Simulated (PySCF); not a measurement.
Species: C₆H₁₁As.
Numbering: `[CH2:1]=[CH:2][C:3](=[CH2:4])[CH2:5][AsH:6][CH3:7]` (hydrogens: H8, H9 on C1; H10 on C2; H11, H12 on C4; H13, H14 on C5; H15 on As6; H16, H17, H18 on C7)

Torsions of this conformer, `[CH2:1]=[CH:2][C:3](=[CH2:4])[CH2:5][AsH:6][CH3:7]`: C1–C2–C3–C4 180°, C2–C3–C5–As6 74°, C3–C5–As6–C7 66°.

The closed-shell ground state was solved at several levels (PySCF, density fitting, gas phase). One conformer (not necessarily the lowest) at the PBE0-D3(BJ)/def2-SVP geometry, without solvent, vibrations or thermal averaging. Relativistic effects, spin–orbit coupling among them, are left out although an element past zinc is present.

```json
{"level": "PBE/pcSseg-1", "basis functions": "198", "total energy (Eh)": "-2470.1719", "HOMO (eV)": "-5.48", "LUMO (eV)": "-1.83", "gap (eV)": "3.65", "dipole (D)": "0.80"}
{"level": "PBE0/pcSseg-1", "basis functions": "198", "total energy (Eh)": "-2470.2584", "HOMO (eV)": "-6.46", "LUMO (eV)": "-0.91", "gap (eV)": "5.55", "dipole (D)": "0.86"}
{"level": "B3LYP/pcJ-1 (pcSseg-1 on As)", "basis functions": "313", "total energy (Eh)": "-2470.9248", "HOMO (eV)": "-6.25", "LUMO (eV)": "-1.09", "gap (eV)": "5.16", "dipole (D)": "0.76"}
```

Estimate the row for PBE0/def2-SVPD, a basis of 246 functions; the other rows only guide the guess.

Total energy -2470.0933 Eh, HOMO -6.46 eV, LUMO -0.97 eV, gap 5.49 eV, dipole 0.84 D.

Over all these levels, which gives the widest orbital gap and which the narrowest?

PBE0/pcSseg-1 (global hybrid, 25 % exact exchange) has the widest, 5.55 eV, and PBE/pcSseg-1 (GGA) the narrowest, 3.65 eV. The two share the basis. From the narrowest to the widest the HOMO moves by -0.98 eV and the LUMO by +0.92 eV.

How far do the dipole and the HOMO energy spread over the levels?

The dipole runs from 0.76 to 0.86 D (mean 0.81 D) and the HOMO from -6.46 to -5.48 eV.

Timing: 4 timed runs behind this (inputs of 18 atoms) took 30 s to 3.1 min of wall time each, on one thread of Arm Neoverse V1. Among them: PBE0/pcSseg-1 NMR shielding, 30 s; PBE/pcSseg-1 NMR shielding, 45 s; TDDFT PBE0/def2-SVPD, 3.1 min. This isn't a like-for-like benchmark. The hosts were shared with other jobs, which can slow a run.
